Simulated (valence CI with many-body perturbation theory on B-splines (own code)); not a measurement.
E1 line list for Md67+

Method: configuration interaction combined with many-body perturbation theory (CI+MBPT): six valence electrons over a frozen Dirac-Fock core [Ar] 3d10, radial functions for each j: 9 s, 9 p, 8 d, 6 f, 3 g, 1 h, with the one-electron correlation potential Σ1 (screened to all orders), the two-electron term Σ2, the three-electron term Σ3, Breit, model QED; selected single and double excitations, second order for the rest, scaled by the run's own slope (own B-spline code, finite nucleus).

The last digits are not significant, and no measured levels were compared; by estimate large intervals hold to a few tenths of a per cent, small ones and those within an open d or f shell to about a per cent. Among the levels kept, up to 680 cm⁻¹ of a level comes from second order outside the variational space, and about a tenth of that is noise between levels of different J, which matters for small intervals.

Lines 1 to 50 of 181 in falling wavelength, among levels below 801.64 eV, chosen from the strongest by gf and those to the six lowest levels. Wavelengths and rates use the calculated energies. Electric multipoles are in the length gauge with retardation, E1 and E2 with the static RPA response of the core. Weak lines are less certain than strong ones. Lines between different terms over intervals too small for the method are left out, as are lines whose strength nearly cancels. The highest levels of a list are the least certain.

Levels are named by their leading jj configuration (3d3/2^4 stands for four electrons in 3d with j = 3/2), which in mixed levels can hold well under half, so a name can repeat and another be missing. Letters in brackets count levels of one name in rising energy.

```
λ vac (Å)                               Upper                           Lower   A (s⁻¹)  S (a.u.) with core polarisation  S without
     1078            (4s 4p1/2^2 4p3/2^3) J=2  (4s^2 4p1/2^2 4p3/2 4f7/2) J=3  1.90e+04                         5.88e-05   6.19e-05
    649.8            (4s 4p1/2^2 4p3/2^3) J=1  (4s^2 4p1/2^2 4p3/2 4f7/2) J=2  2.42e+04                         9.82e-06   1.03e-05
    312.5            (4s 4p1/2^2 4p3/2^3) J=2  (4s^2 4p1/2^2 4p3/2 4f5/2) J=1  2.37e+05                         1.79e-05   1.88e-05
    293.7            (4s 4p1/2^2 4p3/2^3) J=2  (4s^2 4p1/2^2 4p3/2 4f5/2) J=2  1.66e+06                         1.04e-04   1.09e-04
    261.1            (4s 4p1/2^2 4p3/2^3) J=2  (4s^2 4p1/2^2 4p3/2 4f5/2) J=3  2.65e+05                         1.16e-05   1.21e-05
    247.6  (4s^2 4p1/2 4p3/2^2 4d3/2) J=3 [b]      (4s^2 4p1/2^2 4d5/2^2) J=4  1.19e+05                         6.25e-06   6.45e-06
    210.0            (4s 4p1/2^2 4p3/2^3) J=1  (4s^2 4p1/2^2 4p3/2 4f5/2) J=1  2.56e+06                         3.51e-05   3.67e-05
    201.3            (4s 4p1/2^2 4p3/2^3) J=1  (4s^2 4p1/2^2 4p3/2 4f5/2) J=2  1.56e+07                         1.89e-04   1.98e-04
    182.0            (4s 4p1/2^2 4p3/2^3) J=2  (4s^2 4p1/2^2 4d3/2 4d5/2) J=2  1.65e+05                         2.45e-06   2.57e-06
    180.0  (4s^2 4p1/2 4p3/2^2 4d3/2) J=3 [a]  (4s^2 4p1/2^2 4p3/2 4f7/2) J=2  1.32e+05                         2.66e-06   2.80e-06
    166.2  (4s^2 4p1/2 4p3/2^2 4d3/2) J=2 [a]  (4s^2 4p1/2^2 4p3/2 4f7/2) J=3  4.55e+05                         5.15e-06   5.40e-06
    156.5  (4s^2 4p1/2 4p3/2^2 4d3/2) J=3 [a]  (4s^2 4p1/2^2 4p3/2 4f7/2) J=4  3.31e+05                         4.39e-06   4.57e-06
    153.7  (4s^2 4p1/2 4p3/2^2 4d3/2) J=3 [a]  (4s^2 4p1/2^2 4p3/2 4f7/2) J=3  1.09e+06                         1.37e-05   1.44e-05
    148.4  (4s^2 4p1/2 4p3/2^2 4d3/2) J=2 [b]  (4s^2 4p1/2^2 4p3/2 4f7/2) J=2  1.48e+06                         1.20e-05   1.26e-05
    141.7            (4s 4p1/2^2 4p3/2^3) J=1  (4s^2 4p1/2^2 4d3/2 4d5/2) J=2  3.05e+06                         1.28e-05   1.34e-05
    120.6  (4s^2 4p1/2 4p3/2^2 4d3/2) J=2 [a]  (4s^2 4p1/2^2 4p3/2 4f5/2) J=1  1.32e+07                         5.72e-05   5.98e-05
    120.2  (4s^2 4p1/2 4p3/2^2 4d3/2) J=1 [a]  (4s^2 4p1/2^2 4p3/2 4f5/2) J=1  2.28e+06                         5.86e-06   6.07e-06
    119.9  (4s^2 4p1/2 4p3/2^2 4d3/2) J=3 [a]  (4s^2 4p1/2^2 4p3/2 4f5/2) J=4  7.68e+05                         4.57e-06   4.86e-06
    117.7  (4s^2 4p1/2 4p3/2^2 4d3/2) J=2 [a]  (4s^2 4p1/2^2 4p3/2 4f5/2) J=2  2.65e+06                         1.07e-05   1.10e-05
    117.4  (4s^2 4p1/2 4p3/2^2 4d3/2) J=1 [a]  (4s^2 4p1/2^2 4p3/2 4f5/2) J=2  7.21e+06                         1.73e-05   1.80e-05
    114.1      (4s^2 4p1/2 4p3/2^2 4d3/2) J=4  (4s^2 4p1/2^2 4p3/2 4f5/2) J=4  5.07e+07                         3.35e-04   3.51e-04
    112.1  (4s^2 4p1/2 4p3/2^2 4d3/2) J=2 [a]  (4s^2 4p1/2^2 4p3/2 4f5/2) J=3  2.04e+06                         7.11e-06   7.35e-06
    111.3  (4s^2 4p1/2 4p3/2^2 4d3/2) J=3 [a]  (4s^2 4p1/2^2 4p3/2 4f5/2) J=2  5.50e+07                         2.62e-04   2.75e-04
    106.3  (4s^2 4p1/2 4p3/2^2 4d3/2) J=3 [a]  (4s^2 4p1/2^2 4p3/2 4f5/2) J=3  5.08e+06                         2.11e-05   2.23e-05
    101.7      (4s^2 4p1/2 4p3/2^2 4d3/2) J=4  (4s^2 4p1/2^2 4p3/2 4f5/2) J=3  1.19e+08                         5.55e-04   5.83e-04
    100.4  (4s^2 4p1/2 4p3/2^2 4d3/2) J=2 [b]  (4s^2 4p1/2^2 4p3/2 4f5/2) J=1  5.22e+07                         1.30e-04   1.37e-04
    98.37  (4s^2 4p1/2 4p3/2^2 4d3/2) J=2 [b]  (4s^2 4p1/2^2 4p3/2 4f5/2) J=2  4.91e+07                         1.15e-04   1.21e-04
    97.50  (4s^2 4p1/2 4p3/2^2 4d3/2) J=1 [a]  (4s^2 4p1/2^2 4d3/2 4d5/2) J=1  2.78e+06                         3.81e-06   4.05e-06
    97.18          (4s^2 4p1/2^2 4d3/2^2) J=2  (4s^2 4p1/2^2 4p3/2 4d5/2) J=1  3.03e+07                         6.86e-05   7.08e-05
    96.63      (4s^2 4p1/2 4p3/2^2 4d3/2) J=0  (4s^2 4p1/2^2 4d3/2 4d5/2) J=1  4.41e+06                         1.96e-06   2.09e-06
    94.84  (4s^2 4p1/2 4p3/2^2 4d3/2) J=3 [b]  (4s^2 4p1/2^2 4p3/2 4f5/2) J=4  6.92e+06                         2.04e-05   2.16e-05
    94.50  (4s^2 4p1/2 4p3/2^2 4d3/2) J=2 [a]  (4s^2 4p1/2^2 4d3/2 4d5/2) J=2  4.72e+06                         9.84e-06   1.04e-05
    94.41  (4s^2 4p1/2 4p3/2^2 4d3/2) J=2 [b]  (4s^2 4p1/2^2 4p3/2 4f5/2) J=3  5.16e+06                         1.07e-05   1.12e-05
    94.25  (4s^2 4p1/2 4p3/2^2 4d3/2) J=1 [a]  (4s^2 4p1/2^2 4d3/2 4d5/2) J=2  4.97e+06                         6.16e-06   6.50e-06
    93.80            (4s^2 4p1/2 4p3/2^3) J=2  (4s^2 4p1/2^2 4p3/2 4d5/2) J=1  5.82e+06                         1.18e-05   1.25e-05
    92.58          (4s^2 4p1/2^2 4d3/2^2) J=2  (4s^2 4p1/2^2 4p3/2 4d5/2) J=3  4.83e+07                         9.46e-05   9.87e-05
    90.30  (4s^2 4p1/2 4p3/2^2 4d3/2) J=3 [a]  (4s^2 4p1/2^2 4d3/2 4d5/2) J=2  3.14e+06                         8.00e-06   8.35e-06
    90.01  (4s^2 4p1/2 4p3/2^2 4d3/2) J=2 [a]  (4s^2 4p1/2^2 4d3/2 4d5/2) J=3  8.29e+05                         1.49e-06   1.58e-06
    89.50            (4s^2 4p1/2 4p3/2^3) J=2  (4s^2 4p1/2^2 4p3/2 4d5/2) J=3  2.19e+06                         3.87e-06   4.07e-06
    89.40  (4s^2 4p1/2 4p3/2^2 4d3/2) J=3 [b]  (4s^2 4p1/2^2 4p3/2 4f5/2) J=2  5.29e+06                         1.31e-05   1.39e-05
    89.21  (4s^2 4p1/2 4p3/2^2 4d3/2) J=2 [c]  (4s^2 4p1/2^2 4p3/2 4f5/2) J=1  2.83e+07                         4.95e-05   5.20e-05
    87.61  (4s^2 4p1/2 4p3/2^2 4d3/2) J=2 [c]  (4s^2 4p1/2^2 4p3/2 4f5/2) J=2  4.86e+06                         8.07e-06   8.57e-06
    87.41  (4s^2 4p1/2 4p3/2^2 4d3/2) J=1 [b]  (4s^2 4p1/2^2 4p3/2 4f5/2) J=1  6.02e+06                         5.95e-06   6.29e-06
    87.08          (4s^2 4p1/2^2 4d3/2^2) J=0  (4s^2 4p1/2^2 4p3/2 4d5/2) J=1  7.61e+06                         2.48e-06   2.55e-06
    86.19  (4s^2 4p1/2 4p3/2^2 4d3/2) J=3 [a]  (4s^2 4p1/2^2 4d3/2 4d5/2) J=3  1.14e+06                         2.53e-06   2.70e-06
    86.12  (4s^2 4p1/2 4p3/2^2 4d3/2) J=3 [b]  (4s^2 4p1/2^2 4p3/2 4f5/2) J=3  1.96e+07                         4.33e-05   4.56e-05
    85.87  (4s^2 4p1/2 4p3/2^2 4d3/2) J=1 [b]  (4s^2 4p1/2^2 4p3/2 4f5/2) J=2  5.95e+06                         5.58e-06   5.86e-06
    85.08      (4s^2 4p1/2 4p3/2^2 4d3/2) J=4  (4s^2 4p1/2^2 4d3/2 4d5/2) J=4  1.67e+06                         4.57e-06   4.63e-06
    84.46  (4s^2 4p1/2 4p3/2^2 4d3/2) J=2 [c]  (4s^2 4p1/2^2 4p3/2 4f5/2) J=3  4.27e+06                         6.34e-06   6.68e-06
    84.02            (4s^2 4p1/2 4p3/2^3) J=1  (4s^2 4p1/2^2 4p3/2 4d5/2) J=2  9.55e+06                         8.39e-06   8.96e-06
```

Cost: the calculation behind this took 13 min (wall time) on one thread of Intel Xeon at 2.3 GHz. The host was shared with other jobs.
